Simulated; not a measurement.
Values are calculated unless marked as measured or tabulated.
All-electron atom: neutral gallium in [Ar] 3d10 4s2 4p1. Code: a radial shooting solver on a logarithmic mesh with Libxc functionals. Model: scalar-relativistic Kohn-Sham, BLYP, spin-polarised, spherical densities, finite nucleus; open shells are filled with parallel spins first; Fermi nuclear charge, rms radius 3.9973 fm.

Radial electron density D(r) = 4 pi r^2 rho(r):

```
   r/bohr * D(r) (the largest magnitude, 43.9, reaches the edge; | marks zero)
 0.002468 | *
  0.00285 |  *
 0.003292 |  *
 0.003801 |   *
 0.004355 |    *
  0.00503 |      *
 0.005809 |       *
 0.006708 |         *
 0.007747 |            *
 0.008876 |               *
  0.01025 |                  *
  0.01184 |                      *
  0.01367 |                          *
  0.01566 |                              *
  0.01809 |                                   *
  0.02089 |                                       *
  0.02413 |                                           *
  0.02786 |                                             *
  0.03192 |                                              *
  0.03687 |                                              *
  0.04258 |                                             *
  0.04917 |                                          *
  0.05634 |                                        *
  0.06506 |                                      *
  0.07514 |                                     *
  0.08678 |                                       *
   0.1002 |                                           *
   0.1148 |                                                *
   0.1326 |                                                    *
   0.1531 |                                                      *
   0.1769 |                                                    *
   0.2026 |                                              *
    0.234 |                                      *
   0.2703 |                               *
   0.3121 |                          *
   0.3605 |                          *
    0.413 |                            *
   0.4769 |                               *
   0.5508 |                                *
   0.6361 |                              *
   0.7288 |                          *
   0.8417 |                   *
    0.972 |             *
    1.123 |        *
    1.296 |     *
    1.485 |   *
    1.715 |  *
    1.981 | *
    2.288 | *
    2.621 |*
    3.027 |*
    3.496 |*
    4.037 *
    4.663 *
    5.342 *
    6.169 *
    7.125 *
    8.229 *
    9.427 *
    10.89 *
    12.57 *
```

D(r) has 3 maxima, at r = 0.0340, 0.153, 0.542 bohr, and minima at 0.0722, 0.341 bohr, inside which lie 2.09, 10.91 electrons.

The calculation behind this needed 0.18 s on one thread (processor not recorded).
